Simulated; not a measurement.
The numbers below are computed, except where a source is named.
Pa L, 42 electrons, occupied as [Kr] 4d6.

Code: a radial shooting solver on a logarithmic mesh with Libxc functionals. Model: non-relativistic Kohn-Sham, LDA (Slater exchange, Perdew-Wang correlation), spin-unpolarised, spherical densities, point nucleus; relativity is left out, which matters for an element this heavy.

Energy parts (eV):
total: -634716.30
kinetic: 634605.02
electron-nucleus: -1395706.94
Hartree: 135016.81
exchange-correlation: -8631.19

Orbitals (lengths in bohr, moments of r in powers of bohr; <r^-3> diverges for s and p1/2):
[
 {"orbital": "1s", "occ.": "2", "eigenvalue (eV)": "-100536.9", "<1/r>": "90.40", "<r^2>": "0.0003693", "<r^-3>": "-", "<r^4>": "3.432e-07"},
 {"orbital": "2s", "occ.": "2", "eigenvalue (eV)": "-19378.79", "<1/r>": "21.43", "<r^2>": "0.005669", "<r^-3>": "-", "<r^4>": "0.00005364"},
 {"orbital": "2p", "occ.": "6", "eigenvalue (eV)": "-18825.57", "<1/r>": "21.48", "<r^2>": "0.004162", "<r^-3>": "27190", "<r^4>": "0.00003325"},
 {"orbital": "3s", "occ.": "2", "eigenvalue (eV)": "-6579.253", "<1/r>": "8.547", "<r^2>": "0.03335", "<r^-3>": "-", "<r^4>": "0.001631"},
 {"orbital": "3p", "occ.": "6", "eigenvalue (eV)": "-6317.131", "<1/r>": "8.508", "<r^2>": "0.03036", "<r^-3>": "6314", "<r^4>": "0.001407"},
 {"orbital": "3d", "occ.": "10", "eigenvalue (eV)": "-5832.250", "<1/r>": "8.435", "<r^2>": "0.02291", "<r^-3>": "1143", "<r^4>": "0.0008890"},
 {"orbital": "4s", "occ.": "2", "eigenvalue (eV)": "-3078.718", "<1/r>": "4.269", "<r^2>": "0.1278", "<r^-3>": "-", "<r^4>": "0.02248"},
 {"orbital": "4p", "occ.": "6", "eigenvalue (eV)": "-2958.725", "<1/r>": "4.220", "<r^2>": "0.1252", "<r^-3>": "2056", "<r^4>": "0.02192"},
 {"orbital": "4d", "occ.": "6", "eigenvalue (eV)": "-2743.506", "<1/r>": "4.123", "<r^2>": "0.1168", "<r^-3>": "359.4", "<r^4>": "0.01981"},
 {"orbital": "5s", "occ.": "0", "eigenvalue (eV)": "-1780.018", "<1/r>": "2.518", "<r^2>": "0.3627", "<r^-3>": "-", "<r^4>": "0.1750"},
 {"orbital": "5p", "occ.": "0", "eigenvalue (eV)": "-1720.882", "<1/r>": "2.486", "<r^2>": "0.3651", "<r^-3>": "891.8", "<r^4>": "0.1787"}
]

The highest occupied level is 4d at -2743.5 eV. For comparison, the ionisation energy in NIST's Atomic Spectra Database is 2766 eV (theoretical). In exact Kohn-Sham theory the highest level is minus the ionisation energy, but local and semilocal functionals leave it too shallow, through self-interaction and a potential that decays too fast; potentials with the right tail come closer. The electron density at the nucleus is 5.433e+05 e/bohr^3. Summed over all electrons, <r^2> = 2.222 bohr^2, which gives a Langevin (diamagnetic) susceptibility term of -1.76 x 10^-6 cm^3/mol.

Beside tabulated values, note that spin-unpolarised runs miss the spin-polarisation part of the exchange energy of open shells.

Run time: the run behind this took 0.08 s of wall time on one thread (processor not recorded).
